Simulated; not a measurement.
Reactions of ClFGe2H4, SMILES `[F][GeH]([Cl])[GeH3]`.

Isolated molecules relaxed with PBE0-D4/def2-TZVP; ΔE leaves out vibrations. CCSD(T)/CBS is the MP2 limit (def2-TZVPP, def2-QZVPP) plus CCSD(T) − MP2 in def2-TZVPP, frozen cores. This one scheme is used for every species. Functionals use def2-TZVPP. For Ga, Ge outer-core shells are correlated without core-valence functions, which leaves a few kJ/mol of doubt a bond. Scalar relativity is left out up to krypton. One conformer a species, not always the lowest. Close contacts that the SMILES don't draw, and that count in the energies: Ga···O 2.24 Å in `O[SiH2][CH2][GaH2]`; Ga···O 2.24 Å in `O[SiH]([GeH3])[CH2][GaH2]`.

```tsv
reaction	ωB97X-V (kJ/mol)	B2PLYP (kJ/mol)	ωB97M-V (kJ/mol)	CCSD(T)/CBS(def2) (kJ/mol)
`[F][GeH]([Cl])[GeH3]` + `O[SiH2][CH2][GaH2]` → `O[SiH]([GeH3])[CH2][GaH2]` + `[F][GeH2][Cl]`	20	24	22	19
`[F][GeH]([Cl])[GeH3]` + `N[SiH3]` → `[SiH3][NH][GeH3]` + `[F][GeH2][Cl]`	23	25	26	24
`[F][GeH]([Cl])[GeH3]` + `NBS` → `NB[S][GeH3]` + `[F][GeH2][Cl]`	-13	-11	-11	-12
`[F][GeH]([Cl])[GeH3]` + CH₄ → `[CH3][GeH]([F])[Cl]` + GeH₄	29	33	31	30
`[F][GeH]([Cl])[GeH3]` + `OCBCl` → `OC[B](Cl)[GeH3]` + `[F][GeH2][Cl]`	45	49	47	44
`[F][GeH]([Cl])[GeH3]` + H₂S → `[F][GeH]([SH])[Cl]` + GeH₄	-21	-20	-20	-18
```

Largest T1 diagnostic: 0.013, for `O[SiH]([GeH3])[CH2][GaH2]`.

Wall times of runs on species here: PBE0-D4/def2-TZVP vibrational analysis (14 runs), 1.7 s to 2.7 min each. They ran on 2 to 4 threads of various AMD EPYC, Arm Neoverse and Intel Xeon processors (where recorded), plus one NVIDIA H100 GPU for 2 of the runs. Some shared hosts and GPUs; development build.
